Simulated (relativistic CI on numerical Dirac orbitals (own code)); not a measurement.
Mt⁷⁷⁺: q coefficients and field-shift factors

These numbers are calculated, not measured: Dirac-Coulomb-Breit CI, orbitals from a KLI potential per configuration, derivatives by finite differences, unscaled Slater integrals, QED left out (own radial code, finite nucleus).

Configurations in the expansion (outside the closed core [Ar] 3d10): 4s2.4p2, 4s2.4p.4d, 4s.4p3, 4s2.4d2, 4s2.4p.4f, 4p4, 4s.4p2.4d, 4s2.4f2. Levels of other configurations are missing.

With x = (α/α₀)² − 1 an excitation energy changes as ω = ω₀ + qx; K = 2q/ω₀ is the relative enhancement. Terms are leading LS components, so labels can repeat. The field-shift factor is F = δν/δ⟨r²⟩ for the transition from the lowest level.

Lowest level 4s2.4p2 3P_0.

```tsv
Level	ω₀ (cm⁻¹)	q (cm⁻¹)	F (GHz/fm²)
4s2.4p2 3P_1	6492695	1.099e+07	-17400
4s2.4p2 1D_2	6547795	1.097e+07	-17400
4s.4p3 3P°_2	8175703	1.143e+07	-84400
4s.4p3 1P°_1	8376915	1.138e+07	-80200
4s2.4p.4d 3F°_2	8799412	1.118e+07	-17200
4s2.4p.4d 3D°_1	9094323	1.12e+07	-21500
4s2.4p.4d 3P°_2	10147588	1.248e+07	-17300
4s2.4p.4d 3F°_3	10166242	1.249e+07	-16700
4s.4p2.4d 3D_1	10483642	1.165e+07	-84700
4s.4p2.4d 3D_2	10545072	1.165e+07	-84600
4s.4p2.4d 3D_3	11791160	1.294e+07	-83500
4s.4p2.4d 3D_2	11912472	1.294e+07	-84200
4s2.4p.4f 3G_3	12545219	1.247e+07	-16400
```

At this charge energies of transitions that change n are usually good to better than 1 %, and those within a shell (Δn = 0) to a few per cent.

Problem. Which transition from the lowest level has the largest |K|?

Solution. 4s2.4p2 3P_1 at 6492695 cm⁻¹, K = 3.39.
